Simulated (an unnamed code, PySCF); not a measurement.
System: CH$_{2}$N, charge 0, multiplicity 2. SMILES: [N][CH2]
Geometry: optimised at B3LYP-D3(BJ)/def2-TZVP (unnamed code).

Quantity: vertical electron affinity (to the singlet state of charge -1; a negative value means that the extra electron is unbound and the number depends on the basis; each state is the SCF solution reached for its spin; the UHF <S^2> is 0.93 for the doublet (pure: 0.75)), in eV. Frozen core in correlated methods unless marked; unrestricted references for open shells; no spin-orbit coupling. Non-relativistic. Anions need diffuse functions: plain sets have none, and the def2-D sets add few, on some elements no p functions. Basis-set limits of correlation are two-point, X^-3; Hartree-Fock from the larger set.

| level | program | vertical electron affinity (eV) | minus last row |
|---|---|---|---|
| M06-2X/def2-TZVPD | PySCF | 0.30 | -0.02 |
| wB97X-V/def2-TZVPD | unnamed code | 0.19 | -0.13 |
| MP2/aug-cc-pVDZ | unnamed code | 0.58 | 0.26 |
| MP2/aug-cc-pVTZ | unnamed code | 0.76 | 0.44 |
| SCS-MP2/def2-SVPD | unnamed code | 0.29 | -0.03 |
| CCSD/CBS(def2-TZVPPD,def2-QZVPPD) | unnamed code | 0.19 | -0.13 |
| CCSD(T)/CBS(def2-TZVPPD,def2-QZVPPD) | unnamed code | 0.32 | 0.00 |
